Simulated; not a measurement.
Reactions of `F[SiH2]S[SiH](F)F`.

Program: an electronic-structure code. Geometries: PBE0-D4/def2-TZVP. ΔE: electronic, gas phase. CCSD(T)/CBS is the MP2 limit (def2-TZVPP, def2-QZVPP) plus CCSD(T) − MP2 in def2-TZVPP, frozen cores. This one scheme is used for every species. DFT in def2-TZVPP. For Ge outer-core shells are correlated without core-valence functions, which leaves a few kJ/mol of doubt a bond. Scalar relativity is left out up to krypton. Each species was taken in one conformer, which may not be the lowest.

| reaction | ωB97M-V (kJ/mol) |
| --- | --- |
| `F[SiH2]S[SiH](F)F` + `[SiH3]S` → `F[SiH](F)[SiH3]` + `F[SiH2]SS` | 180 |
| `F[SiH2]S[SiH](F)F` + `[AlH2][SH]` → `F[SiH2][S][AlH2]` + `F[SiH](F)S` | -2 |
| `F[SiH2]S[SiH](F)F` + `CC[SiH3]` → `F[SiH](F)S[SiH3]` + `CC(F)[SiH3]` | 224 |
| `F[SiH2]S[SiH](F)F` + `[SiH3][N]([SiH3])[GeH3]` → `F[SiH2]N([SiH3])[SiH3]` + `F[SiH](F)[S][GeH3]` | -53 |
| `F[SiH2]S[SiH](F)F` + `COBF` → `CO[SiH2]S[SiH](F)F` + `FBF` | 28 |
| `F[SiH2]S[SiH](F)F` + `CO[SiH2]O[SiH3]` → `F[SiH](F)O[SiH3]` + `CO[SiH2]S[SiH2]F` | -15 |
| `F[SiH2]S[SiH](F)F` + `CO[SiH2]OC` → `CO[SiH](F)S[SiH2]F` + `CO[SiH2]F` | -7 |
| `F[SiH2]S[SiH](F)F` + `BC` → `BC[SiH2]F` + `F[SiH](F)S` | 49 |

**Question.** Give the CCSD(T)/CBS values in the same order. (Estimate.)

**Answer.** The program gave: 179, -3, 231, -51, 29, -17, -8, 50 kJ/mol.

Largest T1 diagnostic: 0.013, for `FBF`.

Wall-clock times of runs on species here (4 to 13 atoms): PBE0-D4/def2-TZVPP single point (24 runs), 0.6 to 5 s each on 2 to 4 threads, plus one NVIDIA H100 GPU for 3 of the runs; PBE0-D4/def2-TZVP vibrational analysis (19 runs), 14 s to 4 min each on 2 to 4 threads. They ran on various AMD EPYC, Arm Neoverse and Intel Xeon processors (where recorded). Some hosts and some GPUs were shared, and the program was a development build.
